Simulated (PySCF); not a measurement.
The dipole of `BrC(Br)C(Br)Br` (1,1,2,2-tetrabromoethane) from its density and from atomic charges.

Coordinates (PBE0-D3(BJ)/def2-SVP, Å) and charges (e) from the PBE0/pcSseg-1 density (PySCF):

| atom | x | y | z | Mulliken | IAO | Hirshfeld | ESP-fitted |
| --- | --- | --- | --- | --- | --- | --- | --- |
| Br1 | 0.794 | -0.497 | 2.062 | -0.0086 | +0.0172 | -0.0174 | +0.1501 |
| C2 | 0.695 | -0.288 | 0.152 | -0.1869 | -0.2196 | -0.0195 | -0.7105 |
| Br3 | 2.081 | 0.885 | -0.518 | -0.0220 | +0.0029 | -0.0108 | +0.1165 |
| C4 | -0.663 | 0.182 | -0.342 | -0.1869 | -0.2196 | -0.0194 | -0.6953 |
| Br5 | -1.986 | -1.198 | -0.038 | -0.0222 | +0.0027 | -0.0109 | +0.1137 |
| Br6 | -1.210 | 1.875 | 0.391 | -0.0086 | +0.0173 | -0.0174 | +0.1506 |
| H7 | 0.902 | -1.276 | -0.278 | +0.2176 | +0.1996 | +0.0477 | +0.4417 |
| H8 | -0.612 | 0.317 | -1.429 | +0.2176 | +0.1996 | +0.0476 | +0.4334 |

Problem. Form Σ q r in debye for every column and set it beside the full dipole.

Solution. The full density gives (0.21, -0.69, -1.24) D, 1.43 D in size; dipole vectors point from the negative to the positive end.

```tsv
scheme	μx	μy	μz	size (D)	share of the full size (%)	angle to the full dipole (°)
Mulliken	0.28	-0.93	-1.66	1.92	134	0
IAO	0.21	-0.69	-1.24	1.44	100	0
Hirshfeld	0.09	-0.31	-0.55	0.64	44	0
ESP-fitted	0.26	-0.83	-1.48	1.72	120	0
```

Problem. Which set comes closest?

Solution. Length of the difference vector: IAO 0.00 D, ESP-fitted 0.29 D, Mulliken 0.49 D, Hirshfeld 0.80 D. Closest: IAO. 

Problem. What is left for the Hirshfeld atoms' own dipoles?

Solution. The shares of the density sum to the whole, so what Σ q r misses lies in dipoles about the nuclei. The atomic dipoles sum to (0.21, -0.69, -1.24) − (0.09, -0.31, -0.55) = (0.12, -0.38, -0.69) D, 0.80 D in size.

Problem. With the origin at the mean of the coordinates, (0.000, 0.000, 0.000) Å, which are the largest single terms, by size, of the Mulliken dipole along the direction of the full one?

Solution. H8 +1.03, H7 +1.03, C2 -0.10, C4 -0.10, Br1 +0.06 D; all 8 atoms together +1.92 D. The single terms depend on the origin, their sum doesn't.

Problem. Give the size of the full dipole in other units.

Solution. 1.43 D = 0.564 au = 0.298 e·Å = 4.78 × 10⁻³⁰ C·m.

The structure is a single PBE0-D3(BJ)/def2-SVP conformer in the gas phase; no vibrational or solvent corrections. The calculation is non-relativistic, for bromine too.

Conformer computed: `[Br:1][CH:2]([Br:3])[CH:4]([Br:5])[Br:6]`: Br1–C2–C4–Br5 -67°.

Time and hardware: the PBE0/pcSseg-1 NMR shielding run behind this (8 atoms in its input) took 51 s on one thread (processor not recorded).
